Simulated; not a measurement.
Species: Mc I. Configuration: [Rn] 5f14 6d10 7s2 7p3 (a chosen configuration; the ground configuration is not known). Method: Dirac Kohn-Sham, HCTH/407, spin-unpolarised, spherical densities, finite nucleus; open shells fill j = l - 1/2 first; Fermi nuclear charge, rms radius 6.1 fm (estimated from 0.836 A^(1/3) + 0.57 fm); computed with a radial shooting solver on a logarithmic mesh with Libxc functionals.

Radial electron density D(r) = 4 pi r^2 rho(r):

```
   r/bohr * D(r) (the largest magnitude, 240, reaches the edge; | marks zero)
 0.001168 |                      *
 0.001382 |                          *
 0.001635 |                              *
 0.001918 |                                 *
 0.002269 |                                     *
 0.002663 |                                         *
  0.00315 |                                            *
 0.003697 |                                              *
 0.004373 |                                                *
 0.005173 |                                                 *
 0.006071 |                                                *
 0.007182 |                                              *
 0.008428 |                                            *
  0.00997 |                                          *
   0.0117 |                                        *
  0.01384 |                                        *
  0.01637 |                                          *
  0.01921 |                                             *
  0.02273 |                                                 *
  0.02667 |                                                    *
  0.03155 |                                                    *
  0.03702 |                                                  *
   0.0438 |                                              *
  0.05181 |                                            *
   0.0608 |                                              *
  0.07192 |                                                   *
   0.0844 |                                                      *
  0.09984 |                                                   *
   0.1172 |                                            *
   0.1386 |                                      *
   0.1639 |                                       *
   0.1924 |                                          *
   0.2276 |                                        *
   0.2671 |                               *
   0.3159 |                      *
   0.3708 |                 *
   0.4386 |                  *
   0.5188 |                 *
   0.6088 |              *
   0.7202 |          *
   0.8452 |       *
   0.9998 |     *
    1.173 |    *
    1.388 |  *
    1.642 | *
    1.927 | *
    2.279 |*
    2.675 |*
    3.164 *
    3.713 *
    4.392 *
    5.195 *
    6.097 *
    7.212 *
    8.464 *
    10.01 *
    11.75 *
     13.9 *
```

D(r) has 5 maxima, at r = 0.00513, 0.0291, 0.0851, 0.202, 0.464 bohr, and minima at 0.0129, 0.0514, 0.147, 0.392 bohr, inside which lie 2.30, 10.45, 30.20, 63.59 electrons.

Time and hardware: the run behind this needed 0.28 s on one thread (processor not recorded).
